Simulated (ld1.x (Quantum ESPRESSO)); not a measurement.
# Debugging a pseudopotential input (technetium (Tc), ld1.x (Quantum ESPRESSO) 7.5)

Command:

```bash
ld1.x < Tc.in > Tc.out
```

Input:

```
&input
   title='Tc', zed=43., rel=1, dft='PBE', iswitch=3, isic=1,
   config='[Kr] 4d6 5s1 5p0',
   nld=3, rlderiv=3.20, eminld=-2.0, emaxld=5.0, deld=0.02
 /
 &inputp
   pseudotype=2, tm=.true., lloc=-1, rcloc=1.75,
   nlcc=.true., new_core_ps=.true., rcore=1.70,
   file_pseudopw='Tc.UPF', file_wfcaegen='ae.wfc', file_wfcncgen='nc.wfc', file_beta='beta', file_chi='chi'
 /
3
5S  1  0   1.00   0.00  2.80  2.80  0.0
5P  2  1   0.00   0.00  2.95  2.95  0.0
4D  3  2   6.00   0.00  1.95  1.95  0.0
 &test
   configts(1)='4d6 5s1 5p0'
 /
```

Output:

```
Program LD1 v.7.5

 %%%%%%%%%%%%%%%%%%%%%%%%%%%%%%%%%%%%%%%%%%%%%%%%%%%%%%%%%%%%%%%%%%%%%%%%%%%%%%
     Error in routine ld1_readin (1):
     SIC available with all-electron only
 %%%%%%%%%%%%%%%%%%%%%%%%%%%%%%%%%%%%%%%%%%%%%%%%%%%%%%%%%%%%%%%%%%%%%%%%%%%%%%

     stopping ...
```

**Question.** This input was made by a single change from one that runs to its end. What was changed?

**Answer.** The change: self-interaction correction asked for in a generation. The program refuses the input: "ld1_readin: SIC available with all-electron only".
